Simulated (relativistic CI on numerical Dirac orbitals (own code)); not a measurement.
**Db XCVIII: sensitivity of the levels to the model**

Base calculation: Dirac-Coulomb-Breit CI, separate exchange-only KLI orbitals for each configuration, QED by a radiative potential, unscaled Slater integrals.

CI space (outside the closed core 1s2): 2s2 2p4, 2s 2p5, 2p6, 2s2 2p3 3s, 2s2 2p3 3p, 2s2 2p3 3d, 2p5 3s, 2p5 3p, 2s 2p4 3s, 2p5 3d, 2s 2p4 3p, 2s2 2p3 4s, 2s 2p4 3d, 2s2 2p3 4p, 2s2 2p3 4d, 2s2 2p3 4f. Levels of other configurations are missing.

Variants: (1) configuration mixing switched off. Shifts of the energy above 2s2 2p4 3P_2, in eV, for the lowest level and the first level of each name with at least 55 % of one term (blank where a level changes its place among those of its configuration and J or its character, or is not in the variant):

```
           Level     Base  Δ(1)
    2s2 2p4 3P_2      0.0   0.0
    2s2 2p4 1S_0    106.5  +1.5
    2s2 2p4 3P_1   7780.7  -2.0
    2s2 2p4 1D_2   7793.5  -2.0
    2s 2p5 3P°_2   8500.1  -1.0
    2s 2p5 1P°_1   8647.0  -0.4
    2s2 2p4 3P_0  15668.6  +4.3
    2s 2p5 3P°_0  16321.3  -2.0
    2s 2p5 3P°_1  16364.5  -1.8
        2p6 1S_0  17213.7  -8.8
 2s2 2p3 3p 3P_0  19440.8  -2.5
2s2 2p3 3d 3P°_0  19559.6  -2.5
2s2 2p3 3s 3D°_3  24664.9  -2.5
2s2 2p3 3s 3S°_1  24668.2  -2.4
```

At this charge energies of transitions that change n are usually good to better than 1 %, and those within a shell (Δn = 0) to a few per cent.

Ionisation energy from the two ground configurations alone: base 34814.4 eV. The NIST ASD value (theoretical) is 34800 eV.

LS names give the leading component of a level, which can be under half, so a name can repeat, a term be missing and a line seem to break the LS rules.

Of two timed runs behind this, the shorter took 1 s of wall time and the longer 1.1 s, on one thread (processor not recorded).
